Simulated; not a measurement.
Reaction (substitution at a C–B bond): `CB(S)C[SiH3]` + `N#CO` → `COC#N` + `[SiH3]CBS`

Computed with an electronic-structure code on PBE0-D4/def2-TZVP structures; ΔE is electronic, products minus reactants. CCSD(T)/CBS is the MP2 limit (def2-TZVPP, def2-QZVPP) plus CCSD(T) − MP2 in def2-TZVPP, frozen cores. This one scheme is used for every species. Functionals use def2-TZVPP. B3LYP here is the variant with VWN-RPA as its local correlation; programs differ in this. One conformer a species, not always the lowest.

(1) Is it downhill or uphill in electronic energy at CCSD(T)/CBS, and by how much? (Estimate.)

(2) What do these levels give: ωB97M-V, PBE, B3LYP, HF/def2-TZVPP, MP2/def2-TZVPP, MP2/def2-QZVPP? (An estimate is asked.)

Largest T1 diagnostic among the species: 0.014.

Answers

(1) Computed: Uphill: ΔE = +20.5 kcal/mol.

(2) The calculation gave: ωB97M-V 20.4, PBE 19.4, B3LYP 17.4, HF/def2-TZVPP 15.8, MP2/def2-TZVPP 21.3, MP2/def2-QZVPP 21.6 kcal/mol.

The D4 term adds +1.6 kcal/mol with B3LYP and +0.9 kcal/mol with PBE0; it sums over pairs of atoms, weighted by their polarisabilities, and B3LYP, whose exchange is more repulsive, gets the larger term. In def2-TZVPP, CCSD(T) changes the Hartree–Fock value by +4.1 kcal/mol (the triples alone add +0.2 kcal/mol) and MP2 changes it by +5.5 kcal/mol.

Wall times of runs on species here (4 to 14 atoms): PBE0-D4/def2-TZVPP single point (4 runs), 0.9 to 5.5 s each; CCSD(T)/def2-TZVPP single point (4 runs), 6.6 s to 15 min each. They ran on 2 to 4 threads of various AMD EPYC, Arm Neoverse and Intel Xeon processors. The hosts were shared with other jobs. The program was a development build.
